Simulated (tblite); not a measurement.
Compound: CH2B3N2O3 (doublet state).
Bonds: N1–C2 (triple), C2–B3, B3–O4, O4–B5, B5–O6, O6–B7, B7–N8, B7–O9, B3–O9. Hydrogens: H10 on B5; H11 on N8.
Bond orders are those of one Lewis drawing.

Computed with GFN2-xTB (tblite), gas phase: L-BFGS steps from a force-field or distance-geometry start until the largest atomic force falls under 0.01 eV/Å.

Step 14: E = -680.6219 eV
```
atom  x, y, z in Å  |  force x, y, z in eV/Å
N1     -0.3600    2.8710   -0.5731   -0.212   0.344   0.577
C2     -0.5821    2.2680    0.3820    0.171   0.193  -0.421
B3     -0.6065    0.8235    0.9185   -0.064  -0.084  -0.691
O4     -1.6544    0.1129    0.3953   -0.080  -0.104  -0.009
B5     -1.3480   -0.9930   -0.3586   -0.044  -0.211   0.591
O6     -0.0654   -1.3800   -0.4157   -0.178  -0.499  -0.635
B7      0.9771   -0.7286    0.2008    0.099  -0.204  -0.033
N8      2.3041   -1.0406   -0.0288   -0.022  -0.025  -0.104
O9      0.6268    0.2990    1.0500   -0.062   0.455   0.420
H10    -2.2009   -1.6129   -0.8963    0.275   0.255   0.155
H11     2.9147   -0.6166   -0.6999    0.118  -0.120   0.152
```

Step 15: E = -680.6899 eV
```
atom  x, y, z in Å  |  force x, y, z in eV/Å
N1     -0.3730    2.9504   -0.5030   -0.285   0.213   0.721
C2     -0.6053    2.2887    0.4118    0.256   0.493  -0.635
B3     -0.6082    0.8216    0.8673   -0.069   0.224  -0.532
O4     -1.6701    0.1401    0.3374    0.222  -0.360   0.024
B5     -1.3562   -1.0006   -0.3680   -0.063  -0.329   0.616
O6     -0.0733   -1.3827   -0.4124   -0.054  -0.491  -0.454
B7      0.9878   -0.7341    0.1915    0.016  -0.051  -0.196
N8      2.3054   -1.0764   -0.0352   -0.092   0.042  -0.091
O9      0.6446    0.3448    0.9998   -0.273  -0.010   0.203
H10    -2.2034   -1.6879   -0.8399    0.310   0.407   0.112
H11     2.9570   -0.6613   -0.6749    0.030  -0.137   0.231
```

Step 16: E = -680.7568 eV
```
atom  x, y, z in Å  |  force x, y, z in eV/Å
N1     -0.3882    3.0234   -0.4368   -0.235   0.387   0.502
C2     -0.6209    2.3121    0.4366    0.188   0.399  -0.510
B3     -0.6090    0.8243    0.8092   -0.025   0.458  -0.263
O4     -1.6799    0.1573    0.2866    0.424  -0.506   0.082
B5     -1.3638   -1.0180   -0.3612    0.061  -0.296   0.474
O6     -0.0797   -1.3913   -0.4218    0.103  -0.374  -0.106
B7      0.9934   -0.7412    0.1826   -0.105   0.122  -0.353
N8      2.3012   -1.1035   -0.0427   -0.116   0.072  -0.057
O9      0.6558    0.3832    0.9588   -0.438  -0.506  -0.086
H10    -2.1967   -1.7412   -0.7888    0.169   0.379   0.048
H11     2.9931   -0.7024   -0.6484   -0.026  -0.134   0.270
```

Step 17: E = -680.8420 eV
```
atom  x, y, z in Å  |  force x, y, z in eV/Å
N1     -0.4105    3.1256   -0.3509   -0.234   0.356   0.524
C2     -0.6375    2.3432    0.4609    0.149   0.470  -0.627
B3     -0.6101    0.8369    0.7334    0.051   0.547   0.030
O4     -1.6838    0.1684    0.2273    0.515  -0.504   0.168
B5     -1.3704   -1.0434   -0.3440    0.246  -0.290   0.204
O6     -0.0854   -1.4101   -0.4348    0.252  -0.193   0.266
B7      0.9978   -0.7470    0.1639   -0.227   0.205  -0.474
N8      2.2944   -1.1359   -0.0524   -0.109   0.145  -0.049
O9      0.6603    0.4194    0.9079   -0.510  -0.907  -0.372
H10    -2.1866   -1.7994   -0.7260   -0.012   0.309   0.011
H11     3.0371   -0.7550   -0.6111   -0.119  -0.138   0.320
```

Q: Estimate the geometry and energy of step 18. (The exact step hangs on the optimiser's Hessian estimate; all steps are aligned on step 17, rigid shifts and turns removed.)

A: E = -680.9551 eV, largest force 1.906 eV/Å
```
atom  x, y, z in Å  |  force x, y, z in eV/Å
N1     -0.4450    3.2796   -0.2264   -0.427  -0.607   1.231
C2     -0.6584    2.3906    0.4858    0.291   1.263  -1.398
B3     -0.6117    0.8634    0.6301    0.104   0.579   0.265
O4     -1.6805    0.1756    0.1496    0.497  -0.483   0.221
B5     -1.3737   -1.0818   -0.3171    0.381  -0.219  -0.130
O6     -0.0898   -1.4433   -0.4486    0.368   0.032   0.605
B7      1.0011   -0.7511    0.1274   -0.277   0.174  -0.511
N8      2.2854   -1.1795   -0.0664   -0.058   0.312  -0.083
O9      0.6567    0.4555    0.8333   -0.397  -1.178  -0.634
H10    -2.1747   -1.8760   -0.6396   -0.153   0.289   0.035
H11     3.0959   -0.8303   -0.5539   -0.329  -0.161   0.400
```

The energy changes by -0.1132 eV. The first-order estimate −F·Δx gives -0.1522 eV and the mean of the old and new forces, exact on a quadratic surface, -0.1065 eV. The step makes an angle of 76° with the force vector and moves no atom by more than 0.201 Å.

What follows is the cost of the whole relaxation. Time: 0.47 s. Hardware: AMD EPYC 7B13, one thread, no GPU, shared host.
